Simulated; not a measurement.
Two isomers of C2H7NSi: A = `CC(=N)[SiH3]`, B = `C/N=C\[SiH3]`.

Gas-phase electronic energies from the program, PBE0-D4/def2-TZVP geometries. CCSD(T)/CBS adds triple-zeta CCSD(T) − MP2 to the extrapolated MP2 energy (def2 sets, frozen cores). DFT in def2-TZVPP. B3LYP here is the variant with VWN-RPA as its local correlation; programs differ in this. One conformer a species, not always the lowest.

(1) Which isomer does CCSD(T)/CBS put lower? Give the gap. (Estimate.)

(2) Give E(B) − E(A) in kJ/mol with BLYP-D4, ωB97M-V, r2SCAN-D4, PBE0-D4, CCSD(T)/def2-TZVPP, B3LYP-D4, MP2/def2-TZVPP. (Best estimate.)

(3) Does the order hold for the free energy at 298.15 K (harmonic terms from PBE0-D4)? (Best estimate.)

Largest T1 diagnostic: 0.012.

Answers

(1) The calculation gave: A, by 44.9 kJ/mol.

(2) The calculation gave: BLYP-D4 39.7, ωB97M-V 44.6, r2SCAN-D4 43.2, PBE0-D4 43.0, CCSD(T)/def2-TZVPP 43.6, B3LYP-D4 41.5, MP2/def2-TZVPP 46.0. None reverses the order clearly.

(3) The calculation gave: Yes: G(B) − G(A) = +44.4 kJ/mol, for one conformer each.

Leaving LDA and LC-ωPBE aside and taking each functional with its dispersion term where it has one, the values, not all of them listed here, spread over 5.3 kJ/mol, from BLYP-D4 to PBE-QIDH. From BLYP to BHLYP (50 % exact exchange), in def2-TZVPP and without D4, E(B) − E(A) moves by +3.5 kJ/mol.

Wall times of runs on species here (11 atoms): BLYP-D4/def2-TZVPP single point (2 runs), 3 to 3.2 s each; B3LYP-D4/def2-TZVPP single point (2 runs), 6.5 s each; wB97M-V/def2-TZVPP single point (2 runs), 17 s each; CCSD(T)/def2-TZVPP single point (2 runs), 7.9 to 8.3 min each. They ran on 2 threads of Arm Neoverse V1. The hosts were shared, so the times are rough. The program was a development build.
